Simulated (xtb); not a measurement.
xtb input (GFN1-xTB):

```bash
xtb mol.xyz --gfn 1 --sp --chrg 1 --uhf 0
```
mol.xyz:
```
5

C     -0.60931432    -0.07150314    -0.00816678
C      0.60862331    -0.07740318     0.00545438
H     -1.68778849    -0.07517656    -0.02038983
H      1.68701490    -0.09152508     0.01735328
H      0.00491965     1.06013952     0.01931092
```

End of the output:

```
         :::::::::::::::::::::::::::::::::::::::::::::::::::::
         ::                     SUMMARY                     ::
         :::::::::::::::::::::::::::::::::::::::::::::::::::::
         :: total energy              -5.194951451756 Eh    ::
         :: gradient norm              0.051620902617 Eh/a0 ::
         :: HOMO-LUMO gap              6.990192548524 eV    ::
         ::.................................................::
         :: SCC energy                -5.334206359610 Eh    ::
         :: -> electrostatic           0.158038451335 Eh    ::
         :: repulsion energy           0.139932616607 Eh    ::
         :: dispersion energy         -0.000677708753 Eh    ::
         :: halogen bond corr.         0.000000000000 Eh    ::
         :: add. restraining           0.000000000000 Eh    ::
         :: total charge               1.000000000000 e     ::
         :::::::::::::::::::::::::::::::::::::::::::::::::::::

           -------------------------------------------------
          |                Property Printout                |
           -------------------------------------------------

    * Orbital Energies and Occupations

         #    Occupation            Energy/Eh            Energy/eV
      -------------------------------------------------------------
         1        2.0000           -0.9799985             -26.6671
         2        2.0000           -0.8959789             -24.3808
         3        2.0000           -0.8528011             -23.2059
         4        2.0000           -0.8415353             -22.8993
         5        2.0000           -0.7927282             -21.5712 (HOMO)
         6                         -0.5358434             -14.5810 (LUMO)
         7                         -0.5358245             -14.5805
         8                         -0.4291449             -11.6776
         9                         -0.3762009             -10.2369
        10                         -0.3491604              -9.5011
        11                         -0.2580150              -7.0209
        12                         -0.2006351              -5.4596
        13                          0.0761154               2.0712
        14                          1.0288899              27.9975
      -------------------------------------------------------------
                  HL-Gap            0.2568848 Eh            6.9902 eV
             Fermi-level           -0.6642858 Eh          -18.0761 eV

  Mulliken/CM5 charges         n(s)   n(p)   n(d)
     1C     0.14794  0.06710   1.138  2.714  0.000
     2C     0.14794  0.06710   1.138  2.714  0.000
     3H     0.20706  0.25863   0.793  0.000  0.000
     4H     0.20706  0.25863   0.793  0.000  0.000
     5H     0.28999  0.34855   0.710  0.000  0.000

Wiberg/Mayer (AO) data.
largest (>0.10) Wiberg bond orders for each atom
Note: The following floating-point exceptions are signalling: IEEE_DENORMAL
normal termination of xtb

 ---------------------------------------------------------------------------
     #   Z sym  total        # sym  WBO       # sym  WBO       # sym  WBO
 ---------------------------------------------------------------------------
     1   6 C    3.836 --     2 C    2.443     3 H    0.927     5 H    0.461
     2   6 C    3.836 --     1 C    2.443     4 H    0.927     5 H    0.461
     3   1 H    0.949 --     1 C    0.927
     4   1 H    0.949 --     2 C    0.927
     5   1 H    0.933 --     1 C    0.461     2 C    0.461
 ---------------------------------------------------------------------------

Topologies differ in total number of bonds
Writing topology from bond orders to xtbtopo.mol

 dipole moment from electron density (au)
     X       Y       Z
   0.0036   0.7822   0.0142  total (Debye):    1.988

           -------------------------------------------------
          | TOTAL ENERGY               -5.194951451756 Eh   |
          | GRADIENT NORM               0.051620902617 Eh/α |
          | HOMO-LUMO GAP               6.990192548524 eV   |
           -------------------------------------------------

------------------------------------------------------------------------
------------------------------------------------------------------------
 total:
 SCF:
```
